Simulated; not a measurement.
The numbers below are computed, except where a source is named.
Species: V8+. Configuration: [Ne] 3s2 3p3.

Code: a radial shooting solver on a logarithmic mesh with Libxc functionals. Model: scalar-relativistic Kohn-Sham, r2SCAN, spin-polarised, spherical densities, finite nucleus; open shells are filled with parallel spins first; meta-GGA in the generalised Kohn-Sham scheme; Fermi nuclear charge, rms radius 3.6002 fm.

Energy parts (eV):
total: -25215.786
kinetic: 25463.006
electron-nucleus: -57405.975
Hartree: 7828.880
exchange-correlation: -1101.697

Orbitals (lengths in bohr, moments of r in powers of bohr; r(90%) holds 90 % of the orbital's charge):
orbital  occ.  eigenvalue (eV)   <1/r>  r(90%)
1s up       1        -5564.356   22.84   0.119
1s down     1        -5562.025   22.84   0.119
2s up       1        -783.5079   4.839   0.475
2s down     1        -782.4150   4.836   0.474
2p up       3        -682.8183   4.726   0.446
2p down     3        -680.4417   4.721   0.446
3s up       1        -222.8192   1.662    1.25
3s down     1        -212.5963   1.643    1.26
3p up       3        -193.2963   1.575    1.29
3p down     0        -183.4322   1.559    1.31
3d up       0        -148.5762   1.401    1.33
3d down     0        -140.0551   1.405    1.34
4s up       0         -91.6520  0.7872    2.57
4s down     0         -84.4137  0.8261    2.52
4p up       0         -81.5978  0.7334    2.74

The highest occupied level is 3p up at -193.30 eV. Spin moment in Bohr magnetons: 3. For comparison, the ionisation energy in NIST's Atomic Spectra Database is 206.0 eV (semi-empirical). In exact Kohn-Sham theory the highest level is minus the ionisation energy, but local and semilocal functionals leave it too shallow, through self-interaction and a potential that decays too fast; potentials with the right tail come closer. The spin density at the nucleus is 0.688 e/bohr^3 (1s -2.493, 2s 1.323, 3s 1.858). The electron density at the nucleus is 9968 e/bohr^3 (large components only). Summed over all electrons, <r^2> = 5.051 bohr^2, which gives a Langevin (diamagnetic) susceptibility term of -4 x 10^-6 cm^3/mol.

Timing: the calculation behind this took 0.13 s (wall time) on one thread (processor not recorded).
